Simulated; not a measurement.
Spin states of Ga(Me)2(NH2), started from a rough parent molecule geometry. Each multiplicity (1, 3) was relaxed separately from this start (or a copy with other small noise):

```xyz
12

Ga     0.1216    -0.0202     0.0748
C     -1.4036    -1.3980    -0.0403
H     -1.0597    -2.3342    -0.4626
H     -2.2135    -1.0413    -0.7081
H     -1.8001    -1.6004     0.9186
C      0.2446     1.7616    -0.8435
H      0.8843     1.6979    -1.7281
H      0.6029     2.5329    -0.1958
H     -0.7380     2.0551    -1.2629
N      1.4487    -0.4335     1.2457
H      2.2348     0.1420     1.3889
H      1.6779    -1.3619     1.6134
```

Charge 0. Energies are electronic, without zero-point terms. Runs at multiplicity 5 are not shown (unconverged, doubtful or too high), so this orders the listed states alone. The multiplicity alone is fixed; the spatial state is the one that the search reached.

Question: Which multiplicity is lowest with PBE/def2-TZVP (unrestricted), and by how much?

Answer: Singlet < triplet. The singlet lies lowest; the triplet follows 69.3 kcal/mol above it.

```json
[
 {"state": "singlet", "ΔE (kcal/mol)": "0.0", "<S²>": "0.00", "point group": "C1", "bonding": "same bonds, trigonal planar", "Hessian": "minimum"},
 {"state": "triplet", "ΔE (kcal/mol)": "69.3", "<S²>": "2.00", "point group": "Cs", "bonding": "same bonds, pyramidal, angles summing to 306°", "Hessian": "minimum"}
]
```

- singlet: distances Ga1–C2 1.981 Å, Ga1–C6 1.981 Å, Ga1–N10 1.840 Å; angles at Ga1 116, 117, 127°.
- triplet: distances Ga1–C2 2.115 Å, Ga1–C6 2.115 Å, Ga1–N10 1.928 Å; angles at Ga1 97, 104, 104°.
